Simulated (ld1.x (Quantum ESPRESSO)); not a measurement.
Pseudopotential generation for bromine (Br): ultrasoft, PBE, scalar-relativistic.

ld1.x (Quantum ESPRESSO) 7.5 input, shortened:

```
&input
   title='Br', zed=35., rel=1, dft='PBE', iswitch=3,
   config='[Ar] 3d10 4s2 4p5'
 /
 &inputp
   pseudotype=3, tm=.true., lloc=-2, rcloc=1.35,
   nlcc=.false.,
   which_augfun='PSQ', rmatch_augfun_nc=.true.
 /
6
4S  1  0   2.00   0.00  1.30  1.65  0.0
4S  1  0   0.00  -0.85  1.30  1.65  0.0
4P  2  1   5.00   0.00  1.00  1.25  0.0
4P  2  1   0.00   2.90  1.00  1.25  0.0
3D  3  2  10.00   0.00  0.80  0.90  0.0
3D  3  2   0.00  -3.60  0.80  0.90  0.0
 &test
   configts(1)='3d10 4s2 4p5'
 /
```

All-electron outer shells of the reference configuration (PBE, scalar-relativistic, ld1.x):

```json
{"shell": "3s", "level (eV)": "-238.08", "outermost node (bohr)": "0.23", "outermost maximum (bohr)": "0.48"}
{"shell": "3p", "level (eV)": "-173.49", "outermost node (bohr)": "0.21", "outermost maximum (bohr)": "0.48"}
{"shell": "3d", "level (eV)": "-66.72", "outermost node (bohr)": "–", "outermost maximum (bohr)": "0.43"}
{"shell": "4s", "level (eV)": "-20.13", "outermost node (bohr)": "0.67", "outermost maximum (bohr)": "1.41"}
{"shell": "4p", "level (eV)": "-7.86", "outermost node (bohr)": "0.70", "outermost maximum (bohr)": "1.66"}
```

Q: Does the generator finish with these settings?

A: No. ld1.x (Quantum ESPRESSO) 7.5 stopped with "chargeps: negative rho": the spherical valence density built from the smooth waves and the augmentation charge turned negative at some radius.

Run time: the calculation behind this lasted 0.13 s of wall time on one thread (processor not recorded).
